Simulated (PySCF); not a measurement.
Isomers of C8H13N, one GFN2-xTB conformer each. Single-point energies are computed at PBE0/pcSseg-1 (PySCF, gas phase, no added dispersion term), electronic only.

```csv
SMILES,GFN2-xTB relative energy (kJ/mol)
C=C/C=C/N=C\CCC,93.5
C=C(CC)[C@@H]1N=C1CC,144.7
C=NC1=CCCCCC1,0.0
```

Conformers: `[CH2:1]=[CH:2]/[CH:3]=[CH:4]/[N:5]=[CH:6]\[CH2:7][CH2:8][CH3:9]` with C1–C2–C3–C4 176°, C3–C4–N5–C6 130°, N5–C6–C7–C8 -106°, C6–C7–C8–C9 65°; `[CH2:1]=[C:2]([CH2:3][CH3:4])[C@@H:5]1[N:6]=[C:7]1[CH2:8][CH3:9]` with C1–C2–C3–C4 103°, C1–C2–C5–N6 -152°, N6–C7–C8–C9 -162°; `[CH2:1]=[N:2][C:3]1=[CH:4][CH2:5][CH2:6][CH2:7][CH2:8][CH2:9]1` with C1–N2–C3–C4 47°, C3–C4–C5–C6 63°, C4–C5–C6–C7 -79°, C5–C6–C7–C8 66°, C6–C7–C8–C9 -66°.

Task: What does PBE0/pcSseg-1 give for the same structures?

Result: 
```
              SMILES  PBE0/pcSseg-1 E (Eh)  PBE0/pcSseg-1 (kJ/mol)  GFN2-xTB (kJ/mol)  point group
       C=NC1=CCCCCC1            -366.89900                     0.0                0.0           C1
     C=C/C=C/N=C\CCC            -366.87478                    63.6               93.5           C1
C=C(CC)[C@@H]1N=C1CC            -366.85585                   113.3              144.7           C1
```

Both levels put the same isomer lowest; measured from each level's own lowest isomer, the values differ by up to 31.4 kJ/mol (C=C(CC)[C@@H]1N=C1CC: 144.7 against 113.3). As drawn, the highest has a three-membered ring, which the lowest lacks.

Task: Which frontier levels, dipoles and rotational constants go with these structures?

Result: 
```
              SMILES  HOMO (eV, PBE0/pcSseg-1)  LUMO (eV)  dipole (D)       A, B, C (MHz)
       C=NC1=CCCCCC1                     -6.30      -0.79        1.34   2885, 1214, 975.8
     C=C/C=C/N=C\CCC                     -5.83      -1.09        2.57  2872, 753.3, 649.7
C=C(CC)[C@@H]1N=C1CC                     -6.51      -0.37        2.90    2282, 1122, 1024
```

Run times: 3 timed runs behind this (PBE0/pcSseg-1 NMR shielding; inputs of 22 atoms) took 48 to 72 s of wall time each, on one thread (processor not recorded).
